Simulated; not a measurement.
No35+, configuration [Kr] 4d10 4f14 5s2 5p5. Calculated with a radial shooting solver on a logarithmic mesh with Libxc functionals: Dirac Kohn-Sham, PBE, spin-unpolarised, spherical densities, point nucleus; open shells fill j = l - 1/2 first.

Normalised radial functions P(r) = r R(r) (large component), r in bohr:

```
   r/bohr * 5d3/2, o 5d5/2 (the largest magnitude, 1.49, reaches the edge; | marks zero, & curves that meet)
 0.001598                             &
 0.002081                             &
 0.002709                             &
 0.003528                             &
 0.004557                             &
 0.005934                             &
 0.007726                             &
  0.01006                             o*
   0.0131                             |&
  0.01692                             |o*
  0.02204                             | o*
  0.02869                             |   o*
  0.03736                             |     o*
  0.04826                             |        o*
  0.06284                             |           &
  0.08183                             |           *o
   0.1066                             |      * o
   0.1376                           * o
   0.1792                *o           |
   0.2334           o*                |
   0.3039                   o*        |
   0.3925                             |       o *
   0.5111                             |                        o*
   0.6656                             |                          &
   0.8667                             |              *o
    1.119                             |    &
    1.458                             |&
    1.898                             &
```

5d3/2 (empty): eigenvalue -1105.8 eV, 2 radial nodes at r = 0.131, 0.345 bohr, <r> = 0.593 bohr, 90 % of the charge inside 0.838 bohr. 5d5/2 (empty): eigenvalue -1080.9 eV, 2 radial nodes at r = 0.137, 0.356 bohr, <r> = 0.607 bohr, 90 % of the charge inside 0.858 bohr.

Time and hardware: the run behind this needed 0.21 s on one thread (processor not recorded).
